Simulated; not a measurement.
The numbers below are computed, except where a source is named.
Xe4+, configuration [Kr] 4d10 5s2 5p2.

Level of theory: scalar-relativistic Kohn-Sham, LDA (Slater exchange, Perdew-Wang correlation), spin-unpolarised, spherical densities, point nucleus (a radial shooting solver on a logarithmic mesh with Libxc functionals).

Energy parts (eV):
total: -202380.547
kinetic: 212784.706
electron-nucleus: -487658.773
Hartree: 77366.200
exchange-correlation: -4872.680

Orbitals (lengths in bohr, moments of r in powers of bohr; <r^-3> diverges for s and p1/2):
orbital  occ.  eigenvalue (eV)   <1/r>  <r^-3>      <r^4>
1s          2        -34384.10   58.06       -  2.441e-06
2s          2        -5392.546   13.32       -  0.0004132
2p          6        -4846.254   12.72    6164  0.0002990
3s          2        -1140.295   4.785       -    0.01757
3p          6        -963.8341   4.549    1189    0.01840
3d         10        -701.4225   4.310   163.9    0.01586
4s          2        -243.9677   1.957       -     0.4925
4p          6        -187.9201   1.796   240.6     0.6677
4d         10        -106.0767   1.523   25.74      1.296
4f          0         -27.0794  0.8348   1.635      23.50
5s          2         -62.1643  0.7717       -      15.12
5p          2         -48.1669  0.6730   37.28      25.40
6s          0         -25.6514  0.3816       -      240.0

The highest occupied level is 5p at -48.167 eV. Summed over all electrons, <r^2> = 30.74 bohr^2, which gives a Langevin (diamagnetic) susceptibility term of -24.3 x 10^-6 cm^3/mol. The density falls to 0.001 e/bohr^3 at r = 3.42 bohr. For comparison, the ionisation energy in NIST's Atomic Spectra Database is 54.1 eV (semi-empirical). In exact Kohn-Sham theory the highest level is minus the ionisation energy, but local and semilocal functionals leave it too shallow, through self-interaction and a potential that decays too fast; potentials with the right tail come closer.

Beside tabulated values, note that spin-unpolarised runs miss the spin-polarisation part of the exchange energy of open shells.

Cost: the run behind this needed 0.08 s of wall time on one thread (processor not recorded).
